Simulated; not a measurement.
Reactions of `CB[SiH2]Cl`.

Program: an electronic-structure code. Geometries: PBE0-D4/def2-TZVP. ΔE: electronic, gas phase. CCSD(T)/CBS adds triple-zeta CCSD(T) − MP2 to the extrapolated MP2 energy (def2 sets, frozen cores). This one scheme is used for every species. DFT in def2-TZVPP. def2 core potentials past Kr. For Br, Ga, Ge, Se, Sn outer-core shells are correlated without core-valence functions, which leaves a few kJ/mol of doubt a bond. Scalar relativity is left out up to krypton. One conformer a species, not always the lowest. Close contacts that the SMILES don't draw, and that count in the energies: S···B 2.15 Å in `CBCS`.

| reaction | PBE-D4 (kJ/mol) | CCSD/CBS(def2) (kJ/mol) | ωB97X-V (kJ/mol) | CCSD(T)/CBS(def2) (kJ/mol) |
| --- | --- | --- | --- | --- |
| `CB[SiH2]Cl` + `C=C(O)Br` → `CB[SiH](O)Cl` + `C=CBr` | -148 | -171 | -158 | -169 |
| `CB[SiH2]Cl` + `O[SiH](F)[S][GeH3]` → `O[SiH](F)S[SiH2]Cl` + `C[BH][GeH3]` | -28 | -29 | -24 | -30 |
| `CB[SiH2]Cl` + `CC#CS[SiH3]` → `CB[SiH]([SiH3])Cl` + `CC#CS` | 35 | 50 | 47 | 49 |
| `CB[SiH2]Cl` + `NCF` → `FCN[SiH2]Cl` + `BC` | -54 | -72 | -68 | -71 |
| `CB[SiH2]Cl` + `[SeH][SnH3]` → `C[Se][SnH3]` + `B[SiH2]Cl` | 67 | 61 | 63 | 60 |
| `CB[SiH2]Cl` + `S[Si](Cl)(Cl)Cl` → `Cl[SiH2]S[Si](Cl)(Cl)Cl` + `BC` | -75 | -81 | -79 | -84 |
| `CB[SiH2]Cl` + `O=CCS` → `O=C[SiH2]Cl` + `CBCS` | -36 | -29 | -26 | -35 |
| `CB[SiH2]Cl` + `NCOCO` → `CB(N)[SiH2]Cl` + `COCO` | -211 | -207 | -204 | -210 |
| `CB[SiH2]Cl` + `C1[SiH2][SiH2]1` → `CBC1[SiH2][SiH2]1` + `[SiH3]Cl` | -69 | -75 | -72 | -78 |
| `CB[SiH2]Cl` + `B[S][GaH][SiH3]` → `BS[SiH2]BC` + `[SiH3][GaH][Cl]` | -5 | 2 | -1 | 1 |

Largest T1 diagnostic: 0.014, for `B[S][GaH][SiH3]`.

Wall times of runs on species here (5 to 14 atoms): PBE-D4/def2-TZVPP single point (30 runs), 0.9 to 5.5 s each on 2 to 4 threads, plus one NVIDIA H100 GPU for 2 of the runs; PBE0-D4/def2-TZVP vibrational analysis (21 runs), 13 s to 3.7 min each on 2 to 4 threads, plus one NVIDIA H100 GPU for one of the runs. They ran on various AMD EPYC, Arm Neoverse and Intel Xeon processors (where recorded). Some hosts and some GPUs were shared, so the times are rough. The program was a development build.
